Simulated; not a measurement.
MnN hexadecafluorophthalocyanine (MnC32N9F16). Charge 0, multiplicity 3. Geometry PBE-D4/def2-SVP; atoms count from 1.

```xyz
58

F     5.759    4.645    2.605
C     4.992    3.570    2.430
C     5.325    2.373    3.096
F     6.398    2.346    3.883
C     4.540    1.210    2.933
F     4.886    0.107    3.584
C     3.431    1.283    2.085
C     3.097    2.483    1.419
C     3.864    3.639    1.583
F     3.584    4.789    0.981
C     1.872    2.214    0.664
N     1.264    3.138   -0.036
C     0.153    2.874   -0.731
N    -0.399    1.631   -0.992
C    -1.511    1.819   -1.794
N    -2.301    0.877   -2.318
C    -2.207   -0.377   -1.957
N    -1.381   -0.931   -0.984
C    -1.664   -2.292   -0.910
N    -1.152   -3.179   -0.096
C    -0.190   -2.860    0.776
N     0.533   -1.681    0.833
C     1.462   -1.801    1.852
N     2.395   -0.912    2.208
C     2.405    0.304    1.724
N     1.483    0.893    0.863
C     1.312   -3.085    2.497
C     1.987   -3.699    3.563
F     2.972   -3.104    4.230
C     1.598   -4.997    3.934
F     2.208   -5.619    4.944
C     0.552   -5.668    3.252
F     0.215   -6.898    3.644
C    -0.126   -5.055    2.185
F    -1.102   -5.718    1.572
C     0.262   -3.758    1.812
C    -2.707   -2.628   -1.881
C    -3.361   -3.826   -2.179
F    -3.076   -4.978   -1.582
C    -4.371   -3.801   -3.166
F    -5.011   -4.922   -3.491
C    -4.713   -2.600   -3.821
F    -5.667   -2.617   -4.749
C    -4.054   -1.391   -3.508
F    -4.413   -0.282   -4.145
C    -3.049   -1.425   -2.538
C    -1.705    3.230   -2.031
C    -2.664    3.950   -2.763
F    -3.668    3.362   -3.405
C    -2.547    5.350   -2.810
F    -3.437    6.075   -3.489
C    -1.493    6.017   -2.139
F    -1.427    7.347   -2.209
C    -0.533    5.299   -1.405
F     0.440    5.964   -0.788
C    -0.647    3.901   -1.356
Mn    0.324   -0.120   -0.384
N     1.262   -0.468   -1.495
```

Single mean-field runs in def2-SVP are fitted with def2-universal-jkfit. At PBE0-D4/def2-SVP a singlet of charge 0 lies 1.10 eV below the triplet, each at its own geometry.

Q: Estimate the Mulliken populations from the PBE0/def2-SVP orbitals of the program.

A: 
```tsv
atom	charge (e)	spin (α − β)	d electrons
F1	-0.17	0.00	–
C2	0.16	0.01	–
C3	0.16	0.01	–
F4	-0.17	0.00	–
C5	0.22	0.03	–
F6	-0.16	0.00	–
C7	-0.04	-0.02	–
C8	-0.04	-0.02	–
C9	0.22	0.04	–
F10	-0.16	0.00	–
C11	0.20	0.14	–
N12	-0.11	-0.02	–
C13	0.19	0.28	–
N14	-0.40	-0.10	–
C15	0.19	0.28	–
N16	-0.11	-0.02	–
C17	0.20	0.14	–
N18	-0.45	0.05	–
C19	0.20	0.14	–
N20	-0.11	-0.02	–
C21	0.19	0.28	–
N22	-0.40	-0.10	–
C23	0.19	0.28	–
N24	-0.11	-0.02	–
C25	0.20	0.14	–
N26	-0.45	0.05	–
C27	-0.06	-0.02	–
C28	0.23	0.06	–
F29	-0.16	0.01	–
C30	0.16	0.04	–
F31	-0.17	0.00	–
C32	0.16	0.04	–
F33	-0.17	0.00	–
C34	0.23	0.06	–
F35	-0.16	0.01	–
C36	-0.05	-0.02	–
C37	-0.04	-0.02	–
C38	0.22	0.04	–
F39	-0.16	0.00	–
C40	0.16	0.01	–
F41	-0.17	0.00	–
C42	0.16	0.01	–
F43	-0.17	0.00	–
C44	0.22	0.03	–
F45	-0.16	0.00	–
C46	-0.04	-0.02	–
C47	-0.06	-0.02	–
C48	0.23	0.06	–
F49	-0.16	0.01	–
C50	0.16	0.04	–
F51	-0.17	0.00	–
C52	0.16	0.04	–
F53	-0.17	0.00	–
C54	0.23	0.06	–
F55	-0.16	0.01	–
C56	-0.05	-0.02	–
Mn57	0.72	-0.01	5.39
N58	-0.17	0.02	–
```
Mulliken values depend strongly on the basis.

Q: Where does the spin sit?

A: Summed by element: F 0.06, C 2.11, N -0.16, Mn -0.01, of 2 unpaired in all. Largest on single atoms: C21 0.28, C13 0.28, C23 0.28.

Q: And the Mayer bond orders between heavy atoms (over 0.3, the first 40 of 69)?

A: N14–Mn57 0.56 (1.99 Å); N18–Mn57 0.57 (1.98 Å); N22–Mn57 0.56 (1.99 Å); N26–Mn57 0.57 (1.98 Å); Mn57–N58 2.90 (1.49 Å); F1–C2 1.12 (1.33 Å); C2–C3 1.29 (1.41 Å); C2–C9 1.25 (1.41 Å); C3–F4 1.12 (1.33 Å); C3–C5 1.25 (1.41 Å); C5–F6 1.19 (1.33 Å); C5–C7 1.28 (1.40 Å); C7–C8 1.37 (1.41 Å); C7–C25 1.01 (1.46 Å); C8–C9 1.28 (1.40 Å); C8–C11 1.01 (1.46 Å); C9–F10 1.19 (1.33 Å); C11–N12 1.70 (1.31 Å); C11–N26 1.17 (1.39 Å); N12–C13 1.47 (1.34 Å); C13–N14 1.22 (1.38 Å); C13–C56 1.11 (1.44 Å); N14–C15 1.22 (1.38 Å); C15–N16 1.47 (1.34 Å); C15–C47 1.11 (1.44 Å); N16–C17 1.70 (1.31 Å); C17–N18 1.17 (1.39 Å); C17–C46 1.01 (1.46 Å); N18–C19 1.17 (1.39 Å); C19–N20 1.70 (1.31 Å); C19–C37 1.01 (1.46 Å); N20–C21 1.47 (1.34 Å); C21–N22 1.22 (1.38 Å); C21–C36 1.11 (1.44 Å); N22–C23 1.22 (1.38 Å); C23–N24 1.47 (1.34 Å); C23–C27 1.11 (1.44 Å); N24–C25 1.70 (1.31 Å); C25–N26 1.17 (1.39 Å); C27–C28 1.23 (1.40 Å).
